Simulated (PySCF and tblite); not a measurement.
The numbers below are computed, except where a source is named.
C₇H₆O, numbered as in [CH2:1]=[C:2]1[CH:3]=[CH:4][C:5]([CH:6]=[O:7])=[CH:8]1.

Search: ETKDG and KDG, MMFF94s, GFN2-xTB, 60 starts; geometries at GFN2-xTB. Energies: B3LYP-D3(BJ)/def2-SVP (IEF-PCM, chloroform), with GFN2-xTB thermal terms (modes under about 100 cm⁻¹ blended into free rotors). Symmetry numbers and mirror images are counted. Conformers within 2.5 kcal/mol (GFN2-xTB free energy) were kept, 6 at most. Programs: PySCF with density fitting and tblite.

Torsions listed: C4–C5–C6–O7. The 5-ring runs over atoms 2–3–4–5–8.

```tsv
conformer	shape	symmetry
1	5-ring flat; 180°	Cs
2	5-ring flat; 0°	Cs
```

(1) Which of these conformers is the most populated at 298.15 K, and with what share?

(2) Give the DFT energies and free energies relative to the lowest, and all weights.

(3) How does its share change from 250 K to 350 K?

## Answers

(1) Conformer 2, about 94 %.

(2) 
```csv
conformer,shape,E(DFT) kcal/mol,G(298.15 K) kcal/mol,weight %
1,5-ring flat; 180°,1.69,1.58,6.5
2,5-ring flat; 0°,0.00,0.00,93.5
```

(3) From 96 % to 90 %; the mixing entropy goes from 0.32 to 0.63 cal/(mol K).

Cost: the run behind this (14 atoms in its input) took 55 s on one thread of Arm Neoverse V1. The host was shared with other jobs, which can slow a run.
